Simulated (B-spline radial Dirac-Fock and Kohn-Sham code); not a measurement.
Core and valence levels of Es⁵⁶⁺

System: Es⁵⁶⁺ in the configuration [Kr] 4d7; nuclear rms radius 5.8505 fm (A = 252).

Level of theory: ΔSCF Dirac-Fock with Breit, self-energy and vacuum polarisation, finite nucleus, configuration average; a radial finite-basis atomic code. Correlation and solid-state effects are left out. Energies are counted from the vacuum level. Subshells whose hole state is unreliable or did not converge are left out.

All terms are in eV, carry their sign (relaxation lowers the binding energy) and add up to the binding energy; ⟨r⟩ is the mean radius of the orbital in the initial state.

```
  subshell  −ε (Koopmans)  relaxation    Breit      QED  binding energy  ⟨r⟩ (bohr)
    K (1s)       142489.2      -75.88  -624.53  -333.79        141454.9       0.012
   L1 (2s)        30019.7      -31.95   -82.44   -58.11         29847.2       0.050
L2 (2p1/2)        29101.8      -38.12  -135.18    -6.85         28921.7       0.040
L3 (2p3/2)        23544.7      -30.75   -68.55    -8.13         23437.3       0.051
   M1 (3s)        10001.8       -9.18   -18.20   -13.92          9960.6       0.130
M2 (3p1/2)         9589.8      -10.44   -29.45    -2.10          9547.8       0.122
M3 (3p3/2)         8242.6       -8.11   -14.51    -2.36          8217.6       0.141
M5 (3d5/2)         7357.0       -9.86    -8.86     0.23          7338.6       0.126
   N1 (4s)         4536.3       -1.56    -5.82    -4.45          4524.5       0.266
N2 (4p1/2)         4343.2       -1.74    -9.18    -0.64          4331.7       0.261
N3 (4p3/2)         3906.7       -1.33    -4.41    -0.78          3900.2       0.290
 N4,5 (4d)         3571.7       -1.46    -3.01     0.13          3567.4       0.285
```

For the deepest level, K (1s), the Breit terms make up -0.442 % of the binding energy, QED -0.236 % and orbital relaxation -0.054 %.

Spin-orbit splittings: 2p 5484.4 eV, 3p 1330.2 eV, 4p 431.4 eV.

Going to the tabulated ground configuration of the next ion removes an electron from N4,5 (4d), computed at 3567.4 eV. NIST lists 3535 ± 5 eV as the ionisation energy of this species (theoretical), -32.39 eV from the computed value. Where a p, d or f shell is open in either ion the computed value averages over both j values and all terms, while the table refers to the lowest levels; that difference holds spin-orbit splitting (largest in heavy or highly charged ions), term energies where several electrons share open shells, and correlation, and it can reach 10 % or more.
